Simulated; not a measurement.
Fm2.5+, 97.5 electrons, occupied as [Rn] 5f10.5 7s1 (fractional occupations, a model configuration). Method: scalar-relativistic Kohn-Sham, PBE, spin-unpolarised, spherical densities, finite nucleus; Fermi nuclear charge, rms radius 5.89 fm (estimated from 0.836 A^(1/3) + 0.57 fm); computed with a radial shooting solver on a logarithmic mesh with Libxc functionals.

Radial electron density D(r) = 4 pi r^2 rho(r):

```
   r/bohr * D(r) (the largest magnitude, 201, reaches the edge; | marks zero)
 0.002387 |                       *
 0.002779 |                          *
 0.003261 |                             *
 0.003797 |                                *
 0.004455 |                                   *
 0.005187 |                                      *
 0.006087 |                                       *
 0.007086 |                                        *
 0.008315 |                                       *
  0.00968 |                                      *
  0.01136 |                                    *
  0.01322 |                                   *
  0.01552 |                                  *
  0.01807 |                                    *
   0.0212 |                                       *
  0.02468 |                                            *
  0.02896 |                                                  *
  0.03372 |                                                     *
  0.03957 |                                                      *
  0.04607 |                                                   *
  0.05406 |                                              *
  0.06293 |                                           *
  0.07385 |                                            *
  0.08598 |                                                 *
   0.1009 |                                                     *
   0.1175 |                                                    *
   0.1378 |                                            *
   0.1605 |                                    *
   0.1883 |                                  *
   0.2192 |                                     *
   0.2573 |                                       *
   0.2995 |                                   *
   0.3515 |                          *
   0.4092 |                 *
   0.4801 |              *
    0.559 |             *
   0.6559 |             *
   0.7636 |          *
   0.8961 |        *
    1.043 |     *
    1.224 |    *
    1.425 |  *
    1.673 | *
    1.947 |*
    2.285 |*
     2.66 *
    3.122 *
    3.634 *
    4.265 *
    4.965 *
    5.826 *
    6.782 *
    7.959 *
```

D(r) has 4 maxima, at r = 0.00714, 0.0374, 0.106, 0.255 bohr, and minima at 0.0150, 0.0660, 0.184 bohr, inside which lie 1.81, 10.71, 30.21 electrons.

The calculation behind this took 0.25 s of wall time on one thread (processor not recorded).
